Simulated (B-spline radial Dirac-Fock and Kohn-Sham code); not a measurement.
# Form factor and incoherent scattering function of Mt³⁵⁺

System: meitnerium as Mt³⁵⁺, configuration [Xe] 4f14 5d6 (predicted ground configuration).

Calculated with a radial finite-basis atomic code, using Dirac-Fock densities. f₀ is the Fourier transform of the spherical electron density, S the Waller-Hartree incoherent function, and s = sin θ/λ.

```
s (Å⁻¹)      f₀       S
      0  74.000   0.000
   0.04  73.916   0.069
   0.05  73.869   0.107
   0.06  73.811   0.154
   0.07  73.743   0.210
    0.1  73.478   0.425
   0.12  73.250   0.609
   0.16  72.677   1.067
    0.2  71.952   1.637
   0.26  70.602   2.675
   0.33  68.672   4.105
   0.42  65.734   6.174
   0.53  61.662   8.865
   0.68  55.740  12.540
   0.87  48.468  16.979
   1.11  40.626  22.179
   1.42  32.999  28.033
   1.82  25.988  33.959
   2.32  19.830  39.820
   2.97  15.145  46.246
    3.8  12.194  52.772
   4.85   9.435  58.206
    6.2   6.708  62.484
```

f₀ starts at the number of electrons, 74, and has fallen to half at s ≈ 1.26 Å⁻¹. The sum of ⟨r²⟩ over the electrons is 7.134 bohr².
